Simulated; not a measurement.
Ligand exchange: C3H8AlF + C2H8OSi → C3H9AlO + C2H7FSi

Species: C3H8AlF `C[CH2][Al]([CH3])[F]`, singlet; C2H8OSi `CC[SiH2]O`, singlet; C3H9AlO `C[CH2][Al]([CH3])[OH]`, singlet; C2H7FSi `CC[SiH2]F`, singlet. The partners trade F for OH: Al–F and Si–OH bonds give way to Al–OH and Si–F.

Shapes, held fixed at every level: PBE0-D4/def2-TZVP. Flexible molecules stand in one conformer, not always the lowest. Programs: an electronic-structure code. Electronic energies: no zero-point or thermal term.

(1) Estimate ΔE of this reaction.

Results:

(1) The highest level, CCSD(T)/CBS estimate, gives ΔE = +6.7 kJ/mol; the levels span +6.6 to +10.6. The column of differences is taken from that level and isn't an error. No measured value is set beside it here. The CBS estimate extrapolates MP2 from def2-TZVPP and def2-QZVPP and adds CCSD(T) − MP2 in the triple-zeta set, cores frozen.

| level | kind | ΔE (kJ/mol) | less CCSD(T)/CBS estimate |
| --- | --- | --- | --- |
| B3LYP-D4/def2-TZVPP | global hybrid | +6.7 | 0.0 |
| r2SCAN0-D4/def2-TZVPP | global hybrid | +7.0 | +0.3 |
| MP2/def2-SVP | perturbation theory | +10.6 | +3.9 |
| MP2/def2-TZVPP | perturbation theory | +6.6 | -0.1 |
| CCSD(T)/def2-SVP | coupled cluster or CI | +10.1 | +3.4 |
| CCSD/def2-SVP | coupled cluster or CI | +10.3 | +3.6 |
| CCSD(T)/CBS estimate | coupled cluster or CI | +6.7 | 0.0 |

Run times: 19 of the runs behind this (inputs of 11 to 14 atoms) needed 1.6 s to 4.1 min of wall time each (median 6 s), on 2 to 4 threads of AMD EPYC 7R13 or Intel Xeon Platinum 8581C (where recorded), plus one NVIDIA H100 GPU for 2 of the runs. Some hosts and some GPUs were shared, and the program was a development build.
